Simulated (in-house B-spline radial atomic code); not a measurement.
**RPA and G0W0 on Hartree-Fock: the hassium ion Hs⁺**

Configuration [Rn] 5f14 6d5 7s2, highest spin, mean-field start Hartree-Fock. Computed with a B-spline radial code for spherical atoms: all electrons, scalar-relativistic (spin-free one-electron X2C), finite nucleus, each spin shell either full or empty, empty states to l = 9 with an (l + 1/2)⁻⁴ tail; G0W0 by contour deformation at full frequency.

Without the two-electron picture change, the correlation of inner shells comes somewhat too large for so heavy an element.

Command:
```bash
python run_gw.py task.json out
```
Settings (radii: box in bohr, nucleus in fm):
```
Z                        108
electrons                107
configuration            [Rn] 5f14 6d5 7s2
hamiltonian              x2c
method                   hf
lmax                     9
rms_radius               5.96664
spin_polarised           True
box_radius               23.78
intervals                69
ion_configuration        [Rn] 5f14 6d5 7s1
```

Time taken, with all properties: 38 s on 1 thread of Intel(R) Xeon(R) Platinum 8488C (shared host).

Energies (hartree):

| term | value |
| --- | --- |
| mean-field total | -42600.94693 |
| Hartree-Fock functional on these orbitals | -42600.94692 |
| direct second order | -10.965 |
| second-order exchange | 2.6638 |
| SOSEX correction | 2.5399 |

(1) What is the RPA correlation energy, and what remains with SOSEX?

Quasi-particle levels (eV):

| level | occupied | mean field | Σx - vxc | Σc | QP weight | G0W0 |
| --- | --- | --- | --- | --- | --- | --- |
| 7s down | yes | -15.673 | 0.00 | ? | ? | ? |
| 7s up | yes | -19.764 | 0.00 | -1.14 | 0.946 | -20.902 |
| 6d up | yes | -20.703 | 0.00 | -0.25 | 0.939 | -20.954 |
| 6d down | no | -4.887 | 0.00 | -2.60 | 0.952 | -7.492 |

G0W0 = mean field + (Σx - vxc) + Σc, with Σc (partial-wave tail included) taken at the quasi-particle energy. Only the outer levels were computed. Levels of low weight are left out.

(2) Where does G0W0 put 7s down?

(3) What does it cost to remove one electron (to [Rn] 5f14 6d5 7s1) by differences of total energies, each species on its own start (correlation terms add to the Hartree-Fock functional)?

Results:

(1) RPA gives -9.8048 hartree (-2.49 eV per electron); RPA + SOSEX gives -7.2649, and the second-order doubles (MP2) -8.3015 hartree. RPA lacks exchange-type terms and so overcorrelates at short range.

(2) At -17.499 eV, with Σc = -1.83 eV and a quasi-particle weight of 0.960. The tabulated removal energy is 18.2 ± 0.5 eV (NIST, semi-empirical); the calculation leaves out spin-orbit coupling, Breit and QED terms, and what these don't explain is the method's own error.

(3) Hartree-Fock functional 15.417 eV, + RPA 17.359 eV, + RPA + SOSEX 17.083 eV, + second order 18.017 eV. Tabulated: 18.2 ± 0.5 eV (NIST, semi-empirical); the calculation leaves out spin-orbit coupling, Breit and QED terms, and what these don't explain is the method's own error.
